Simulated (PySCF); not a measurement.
PySCF calculation with geometry: GFN2-xTB and GIAO PBE0/pcSseg-1 shieldings; one computed conformer, in vacuum, one averaged value for each set of equivalent atoms, relativity neglected.

References, each an isolated molecule treated in the same way: 1H, 13C against TMS. Shifts are as computed. Against solution values, carbons near 30 ppm lie about +3 ppm off and those near 130 ppm about +5 ppm. Of 1211 compounds with measured shifts, 218 miss one by over three times the rms of a fit or turn the order of signals round; such compounds aren't used in these exercises. OH and NH positions are gas-phase values without hydrogen bonding to other molecules.

Problem. Order these molecules by the shift of their most shielded carbon-bound hydrogen, lowest δ first.
A. C=C1C=CC=CC(C(F)F)=C1
B. C[C@@H]1[C@H]([SiH3])C[P@@H]1=O
C. Cc1ncc[nH]1

Solution. B (1.24 ppm, hydrogen on an sp3 CH bonded to Si), C (2.49 ppm, hydrogen on a methyl carbon on an aromatic ring), A (4.77 ppm, hydrogen on a terminal =CH2 carbon).

Problem. Order these molecules by the shift of their most deshielded carbon-bound hydrogen, lowest δ first.
A. C[C@@H]1[C@H]([SiH3])C[P@@H]1=O
B. Cc1ncc[nH]1
C. C=C1C=CC=CC(C(F)F)=C1

Solution. A (2.64 ppm, hydrogen on an sp3 CH bonded to P), C (6.50 ppm, hydrogen on an alkene CH), B (7.09 ppm, hydrogen on an aromatic CH next to a ring nitrogen).

Problem. How many 13C and 1H signals does each give (equivalence by symmetry and fast rotation, but not about amide C–N or C=N bonds)? `C[C@@H]1[C@H]([SiH3])C[P@@H]1=O`, `C=C1C=CC=CC(C(F)F)=C1`, `Cc1cc[nH]n1`, `Cc1ncc[nH]1`

Solution. C[C@@H]1[C@H]([SiH3])C[P@@H]1=O: 4 C, 7 H; C=C1C=CC=CC(C(F)F)=C1: 9 C, 8 H; Cc1cc[nH]n1: 4 C, 4 H; Cc1ncc[nH]1: 4 C, 4 H.

Cost: 4 timed runs behind this (PBE0/pcSseg-1 NMR shielding; inputs of 12 to 19 atoms) took 11 to 70 s of wall time each, on one thread of various AMD EPYC and Arm Neoverse processors (where recorded). Some hosts were shared with other jobs, which can slow a run.
